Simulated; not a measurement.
Reactions of C4H6S, SMILES `CC(C)=C=S`.

Program: an electronic-structure code. Geometries: PBE0-D4/def2-TZVP. ΔE: electronic, gas phase. CBS: MP2 limit from def2 TZ/QZ plus the TZ coupled-cluster correction, frozen cores. This one scheme is used for every species, atoms too. No spin–orbit coupling; open shells (•) take unrestricted orbitals. Spin–orbit coupling would lower the free atoms: a little for C, S. Each species was taken in one conformer, which may not be the lowest.

| reaction | MP2/CBS(def2) (kJ/mol) | CCSD(T)/CBS(def2) (kJ/mol) |
| --- | --- | --- |
| `CC(C)=C=S` → `CC1C=CS1` | 3 | 6 |
| `CC(C)=C=S` → `C1=CSCC1` | -70 | -68 |
| `CC(C)=C=S` → `C#CCCS` | 60 | 63 |
| `CC(C)=C=S` + `O[SiH2]CS` → `CSC[SiH2]O` + `CC=C=S` | 15 | 15 |
| `CC(C)=C=S` + H₂ → `CC=C=S` + CH₄ | -52 | -57 |
| `CC(C)=C=S` → `C=C=C(C)S` | 61 | 53 |
| `CC(C)=C=S` → 4 C• + 6 H• + S• | 4561 | 4476 |
| `CC(C)=C=S` + `O[SiH2]S[SiH2]Cl` → `CO[SiH2]S[SiH2]Cl` + `CC=C=S` | 78 | 71 |
| `CC(C)=C=S` → `CC=C=S` + `[CH2]` (triplet) | 461 | 446 |
| `CC(C)=C=S` + `O[SiH2][SiH2]O` → `CO[SiH2][SiH2]O` + `CC=C=S` | 76 | 68 |

Largest T1 diagnostic: 0.016, for `CC=C=S`.

Wall times of runs on species here: PBE0-D4/def2-TZVP vibrational analysis (9 runs), 0.15 s to 3.4 min each. They ran on 2 to 4 threads of various AMD EPYC and Intel Xeon processors (where recorded). Some shared hosts; development build.
